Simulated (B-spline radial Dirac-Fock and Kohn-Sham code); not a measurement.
Atomic SCF run for Md⁶⁺

ΔSCF core binding energies without Breit or QED terms, calculated with a B-spline atomic structure program. Keys: rel is the Hamiltonian (dirac, or spin-free x2c and nr, where L3 and M5 stand for the whole 2p and 3d shells), method is hf or an exchange,correlation pair (spin-unpolarised, also for the hole states), nuc the nuclear model, radius_factor scales its radius, rmax is the box in bohr, h the logarithmic mesh step, order the B-spline order, points the quadrature points per cell, c_factor scales the speed of light, and damp, ndamp, maxit and tol steer the iteration. The run stops when the commutator error falls below 10·tol·max(1, Z/10), or the numerical noise floor, and the energy has settled to about 1e-8 Ha; the virial ratio is −V/T.

Input (task.json):

```json
{"items": [{"Z": 101, "q": 6, "cfg": [[1, 0, 2], [2, 0, 2], [2, 1, 6], [3, 0, 2], [3, 1, 6], [3, 2, 10], [4, 0, 2], [4, 1, 6], [4, 2, 10], [4, 3, 14], [5, 0, 2], [5, 1, 6], [5, 2, 10], [5, 3, 9], [6, 0, 2], [6, 1, 6]], "A": 258, "rrms": 5.8921, "do": "settings", "holes": ["K", "L3", "M5"],
  "settings": [{"rel": "dirac", "method": "hf", "nuc": "fermi", "radius_factor": 1.0, "rmax": 45.0, "h": 0.5, "order": 8, "points": 10, "c_factor": 1.0, "maxit": 60, "damp": 0.5, "ndamp": 3, "tol": 1e-08}]}]}
```

Command: `python xray2_run.py task.json out`

Ground-state iterations:

```
iter   energy (Ha)        error
   1   -35749.83480727  8.73e+00
   2   -35773.54724808  1.34e+00
   3   -35781.92122484  4.52e-01
   4   -35782.54401950  1.56e-01
   5   -35782.60622759  4.51e-02
   6   -35782.61396088  1.26e-02
   7   -35782.61507598  1.05e-03
   8   -35782.61508482  4.19e-04
   9   -35782.61508551  2.79e-05
  10   -35782.61508552  4.70e-06
  11   -35782.61508552  5.32e-07
```

The ground state converged in 11 iterations, with total energy -35782.61509 Ha, virial ratio 1.77149 and highest orbital energy -99.22 eV. ΔSCF binding energies: K (1s) 146655.9 eV, L3 (2p3/2) 21541.2 eV, M5 (3d5/2) 4735.1 eV.
